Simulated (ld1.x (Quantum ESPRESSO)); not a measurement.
# cerium: ultrasoft pseudisation with PBE, fully relativistic reference atom.

Input for ld1.x (Quantum ESPRESSO) 7.5:

```
&input
   title='Ce', zed=58., rel=2, dft='PBE', iswitch=3,
   config='[Xe] 4f1 5d1 6s2 6p0', rel_dist='average',
   nld=7, rlderiv=3.20, eminld=-5.0, emaxld=5.0, deld=0.02
 /
 &inputp
   pseudotype=3, tm=.true., lloc=-1, rcloc=1.65,
   nlcc=.true.,
   which_augfun='PSQ', rmatch_augfun_nc=.true.,
   file_pseudopw='Ce.UPF', file_wfcaegen='ae.wfc', file_wfcncgen='nc.wfc', file_beta='beta', file_chi='chi', file_wfcusgen='us.wfc'
 /
8
5S  1  0   2.00   0.00  2.35  2.90  0.0
6S  2  0   2.00   0.00  2.35  2.90  0.0
5P  2  1   6.00   0.00  2.55  2.95  0.0
6P  3  1   0.00   0.00  2.55  2.95  0.0
5D  3  2   1.00   0.00  2.30  2.40  0.0
5D  3  2   0.00   1.60  2.30  2.40  0.0
4F  4  3   1.00   0.00  0.85  1.00  0.0
4F  4  3   0.00   0.85  0.85  1.00  0.0
 &test
   configts(1)='4f1 5s2 5p6 5d1 6s2 6p0'
 /
```

Command:

```bash
ld1.x < Ce.in > Ce.out
```

The program printed (shortened: banner, matrices, multipoles, cross overlaps and the repeated all-electron block are left out):

```
Program LD1 v.7.5
     --------------------------- All-electron run ----------------------------

     Ce
     dirac relativistic calculation

     atomic number is 58.00
     dft =PBE   lsd =0 sic =0 latt =0  beta=0.20 tr2=1.0E-14
     Exchange-correlation= PBE
                           (   1   4   3   4   0   0   0)
     mesh =1255 r(mesh) = 100.94310 a.u. xmin = -7.00 dx = 0.01250
     1 Ry =  13.60569312 eV, c = 137.03599908

     n l j   nl                  e(Ry)          e(Ha)          e(eV)
     Spin orbit split results
     1 0 0.5 1S 1( 2.00)     -2957.2924     -1478.6462    -40236.0130
     2 0 0.5 2S 1( 2.00)      -473.3035      -236.6518     -6439.6227
     2 1 0.5 2P 1( 2.00)      -446.8413      -223.4207     -6079.5858
     2 1 1.5 2P 1( 4.00)      -414.0165      -207.0083     -5632.9820
     3 0 0.5 3S 1( 2.00)      -101.9194       -50.9597     -1386.6846
     3 1 0.5 3P 1( 2.00)       -90.7197       -45.3598     -1234.3039
     3 1 1.5 3P 1( 4.00)       -84.2690       -42.1345     -1146.5375
     4 0 0.5 4S 1( 2.00)       -20.6237       -10.3119      -280.6001
     4 1 0.5 4P 1( 2.00)       -16.4647        -8.2323      -224.0134
     4 1 1.5 4P 1( 4.00)       -15.0794        -7.5397      -205.1653
     3 2 1.5 3D 1( 4.00)       -64.6995       -32.3497      -880.2814
     3 2 2.5 3D 1( 6.00)       -63.3144       -31.6572      -861.4362
     5 0 0.5 5S 1( 2.00)        -2.9795        -1.4897       -40.5381
     5 1 0.5 5P 1( 2.00)        -1.8468        -0.9234       -25.1274
     5 1 1.5 5P 1( 4.00)        -1.6451        -0.8225       -22.3826
     4 2 1.5 4D 1( 4.00)        -8.2542        -4.1271      -112.3047
     4 2 2.5 4D 1( 6.00)        -8.0115        -4.0058      -109.0025
     4 3 2.5 4F 1( 0.43)        -0.4092        -0.2046        -5.5670
     4 3 3.5 4F 1( 0.57)        -0.3848        -0.1924        -5.2352
     5 2 1.5 5D 1( 0.40)        -0.2336        -0.1168        -3.1788
     5 2 2.5 5D 1( 0.60)        -0.2188        -0.1094        -2.9770
     6 0 0.5 6S 1( 2.00)        -0.2752        -0.1376        -3.7443
     6 1 0.5 6P 1( 0.00)        -0.1085        -0.0542        -1.4756
     6 1 1.5 6P 1( 0.00)        -0.0952        -0.0476        -1.2957
     Averaged results
     1 0     1S 1( 2.00)     -2957.2924     -1478.6462    -40236.0130
     2 0     2S 1( 2.00)      -473.3035      -236.6518     -6439.6227
     2 1     2P 1( 6.00)      -424.9581      -212.4791     -5781.8499
     3 0     3S 1( 2.00)      -101.9194       -50.9597     -1386.6846
     3 1     3P 1( 6.00)       -86.4192       -43.2096     -1175.7930
     4 0     4S 1( 2.00)       -20.6237       -10.3119      -280.6001
     4 1     4P 1( 6.00)       -15.5411        -7.7706      -211.4480
     3 2     3D 1(10.00)       -63.8684       -31.9342      -868.9743
     5 0     5S 1( 2.00)        -2.9795        -1.4897       -40.5381
     5 1     5P 1( 6.00)        -1.7123        -0.8562       -23.2976
     4 2     4D 1(10.00)        -8.1086        -4.0543      -110.3234
     4 3     4F 1( 1.00)        -0.3952        -0.1976        -5.3774
     5 2     5D 1( 1.00)        -0.2247        -0.1124        -3.0577
     6 0     6S 1( 2.00)        -0.2752        -0.1376        -3.7443
     6 1     6P 1( 0.00)        -0.0996        -0.0498        -1.3557

     final scf error:  7.5E-15 reached in  27 iterations

     Etot =  -17730.374905 Ry,   -8865.187453 Ha, -241234.039919 eV

     Ekin =   19023.831190 Ry,    9511.915595 Ha,  258832.409191 eV
     Encl =  -43188.084761 Ry,  -21594.042380 Ha, -587603.827822 eV
     Eh   =    6853.982206 Ry,    3426.991103 Ha,   93253.178559 eV
     Exc  =    -420.103540 Ry,    -210.051770 Ha,   -5715.799847 eV

     normalization and overlap integrals

     s(1S/1S) =  1.000000  <r> =   0.0246  <r2> =    0.0008  r(max) =   0.0158
     s(2S/2S) =  1.000000  <r> =   0.1047  <r2> =    0.0130  r(max) =   0.0887
     s(2P/2P) =  1.000000  <r> =   0.0879  <r2> =    0.0095  r(max) =   0.0682
     s(2P/2P) =  1.000000  <r> =   0.0942  <r2> =    0.0108  r(max) =   0.0735
     s(3S/3S) =  1.000000  <r> =   0.2783  <r2> =    0.0886  r(max) =   0.2534
     s(3P/3P) =  1.000000  <r> =   0.2681  <r2> =    0.0835  r(max) =   0.2410
     s(3P/3P) =  1.000000  <r> =   0.2802  <r2> =    0.0911  r(max) =   0.2534
     s(4S/4S) =  1.000000  <r> =   0.6373  <r2> =    0.4583  r(max) =   0.5928
     s(4P/4P) =  1.000000  <r> =   0.6561  <r2> =    0.4896  r(max) =   0.6002
     s(4P/4P) =  1.000000  <r> =   0.6833  <r2> =    0.5308  r(max) =   0.6232
     s(3D/3D) =  1.000000  <r> =   0.2513  <r2> =    0.0746  r(max) =   0.2049
     s(3D/3D) =  1.000000  <r> =   0.2552  <r2> =    0.0767  r(max) =   0.2074
     s(5S/5S) =  1.000000  <r> =   1.5182  <r2> =    2.5892  r(max) =   1.3697
     s(5P/5P) =  1.000000  <r> =   1.7041  <r2> =    3.2903  r(max) =   1.4949
     s(5P/5P) =  1.000000  <r> =   1.7863  <r2> =    3.6181  r(max) =   1.5715
     s(4D/4D) =  1.000000  <r> =   0.7388  <r2> =    0.6330  r(max) =   0.6470
     s(4D/4D) =  1.000000  <r> =   0.7484  <r2> =    0.6496  r(max) =   0.6551
     s(4F/4F) =  1.000000  <r> =   1.0985  <r2> =    1.6054  r(max) =   0.7061
     s(4F/4F) =  1.000000  <r> =   1.1111  <r2> =    1.6473  r(max) =   0.7061
     s(5D/5D) =  1.000000  <r> =   2.9116  <r2> =   10.2562  r(max) =   2.1480
     s(5D/5D) =  1.000000  <r> =   2.9836  <r2> =   10.7880  r(max) =   2.1751
     s(6S/6S) =  1.000000  <r> =   4.3491  <r2> =   21.4175  r(max) =   3.7231
     s(6P/6P) =  1.000000  <r> =   5.7196  <r2> =   37.5201  r(max) =   4.7212
     s(6P/6P) =  1.000000  <r> =   6.0142  <r2> =   41.4881  r(max) =   4.9632

     ------------------------ End of All-electron run ------------------------

     --------------------- Generating US pseudopotential ---------------------

      Generating local potential from pseudized AE potential:
      Matching radius rcloc =   1.6500

      Local pseudo, rcloc= 1.632 Estimated cut-off energy=     9.30 Ry

      Computing core charge for nlcc:

       r > 1.09 : true rho core
       r < 1.09 : rho core = a sin(br)/r    a=  16.31  b=   2.48

      Integrated core pseudo-charge :   9.13

     Fully relativistic calculation: |psi|^2

     Wfc 5S LC norm =  0.99979016 SC norm =  0.00020980 missing  0.00000004

     Wfc 6S LC norm =  0.99997447 SC norm =  0.00002384 missing  0.00000169

     Wfc 5P LC norm =  0.99983281 SC norm =  0.00016712 missing  0.00000007

     Wfc 5P LC norm =  0.99984683 SC norm =  0.00015286 missing  0.00000030

     Wfc 6P LC norm =  0.99998589 SC norm =  0.00001362 missing  0.00000049

     Wfc 6P LC norm =  0.99998719 SC norm =  0.00001069 missing  0.00000212

     Wfc 5D LC norm =  0.99993865 SC norm =  0.00006131 missing  0.00000004

     Wfc 5D LC norm =  0.99994144 SC norm =  0.00005517 missing  0.00000339

     Wfc 4F LC norm =  0.99965804 SC norm =  0.00034196 missing  0.00000000

     Wfc 4F LC norm =  0.99966323 SC norm =  0.00033656 missing  0.00000022
      Wfc-us  5S rcutus= 2.900  Estimated cut-off energy=     6.89 Ry
      Wfc-us  6S rcutus= 2.900  Estimated cut-off energy=    14.02 Ry
      Wfc-us  5P rcutus= 2.973  Estimated cut-off energy=     9.88 Ry
      Wfc-us  5P rcutus= 2.973  Estimated cut-off energy=     9.79 Ry
      Wfc-us  6P rcutus= 2.973  Estimated cut-off energy=    18.46 Ry
      Wfc-us  6P rcutus= 2.973  Estimated cut-off energy=    18.22 Ry
      Wfc-us  5D rcutus= 2.374  Estimated cut-off energy=    19.90 Ry
      Wfc-us  5D rcutus= 2.374  Estimated cut-off energy=    19.86 Ry
      Wfc-us  5D rcutus= 2.374  Estimated cut-off energy=    27.35 Ry
      Wfc-us  5D rcutus= 2.374  Estimated cut-off energy=    26.85 Ry
      Wfc-us  4F rcutus= 0.990  Estimated cut-off energy=   158.20 Ry
      Wfc-us  4F rcutus= 0.990  Estimated cut-off energy=   158.13 Ry
      Wfc-us  4F rcutus= 0.990  Estimated cut-off energy=   163.22 Ry
      Wfc-us  4F rcutus= 0.990  Estimated cut-off energy=   162.97 Ry

     Q pseudized with Bessel functions
     Expected ecutrho=    4587.6448 due to l1=  3   l2=  3

     ------------------- End of pseudopotential generation -------------------

     Computing logarithmic derivative in   3.18460
     Computing logarithmic derivative in   3.18460
     Computing the partial wave expansion
     R is outside the sphere for l=    0 j= 0.50
     R is outside the sphere for l=    0 j= 0.50
     R is outside the sphere for l=    1 j= 0.50
     R is outside the sphere for l=    1 j= 0.50
     R is outside the sphere for l=    1 j= 1.50
     R is outside the sphere for l=    1 j= 1.50
     R is outside the sphere for l=    2 j= 1.50
     R is outside the sphere for l=    2 j= 1.50
     R is outside the sphere for l=    2 j= 2.50
     R is outside the sphere for l=    2 j= 2.50
     R is outside the sphere for l=    3 j= 2.50
     R is outside the sphere for l=    3 j= 2.50
     R is outside the sphere for l=    3 j= 3.50
     R is outside the sphere for l=    3 j= 3.50

     ---------------------- Testing the pseudopotential ----------------------

     Ce
     dirac relativistic calculation

     atomic number is 58.00   valence charge is 12.00
     dft =PBE   lsd =0 sic =0 latt =0  beta=0.20 tr2=1.0E-14
     mesh =1255 r(mesh) = 100.94310 xmin = -7.00 dx = 0.01250

     n l  j  nl             e AE (Ry)       e PS (Ry)    De AE-PS (Ry)
     4 3 2.5 4F   1( 0.43)       -0.40917       -0.40915       -0.00001
     4 3 3.5 4F   1( 0.57)       -0.38478       -0.38478        0.00001
     1 0 0.5 5S   1( 2.00)       -2.97949       -2.97949       -0.00000
     2 1 0.5 5P   1( 2.00)       -1.84683       -1.84683       -0.00000
     2 1 1.5 5P   1( 4.00)       -1.64509       -1.64509       -0.00000
     3 2 1.5 5D   1( 0.40)       -0.23364       -0.23364       -0.00000
     3 2 2.5 5D   1( 0.60)       -0.21881       -0.21881        0.00000
     2 0 0.5 6S   1( 2.00)       -0.27520       -0.27520        0.00000
     3 1 0.5 6P   1( 0.00)       -0.10846       -0.10846       -0.00000
     3 1 1.5 6P   1( 0.00)       -0.09523       -0.09523       -0.00000

     eps = 2.1E-16  iter =  6

     Etot =  -17730.374905 Ry,   -8865.187453 Ha, -241234.039919 eV
     Etotps =   -95.096250 Ry,     -47.548125 Ha,   -1293.850398 eV

     Ekin =      29.751551 Ry,      14.875776 Ha,     404.790479 eV
     Encl =    -173.311722 Ry,     -86.655861 Ha,   -2358.026099 eV
     Ehrt =      63.498795 Ry,      31.749397 Ha,     863.945114 eV
     Ecxc =     -29.119454 Ry,     -14.559727 Ha,    -396.190357 eV
     (Ecc =     -16.263687 Ry,      -8.131843 Ha,    -221.278730 eV)
     Epseu=      14.084579 Ry,       7.042290 Ha,     191.630464 eV

     ---------------------- End of pseudopotential test ----------------------
```

The ghost test of this file was not conclusive. Its overlap operator is not positive definite in a basis up to 400 Ry (lowest eigenvalue s -0.01, p1/2 -0.32, p3/2 -0.28), so the file is unfit for use: the generalised eigenproblem breaks down once the basis is large enough, and its test numbers describe a broken file.

Generation and configuration tests took about 3.1 s on one core of a shared server CPU.
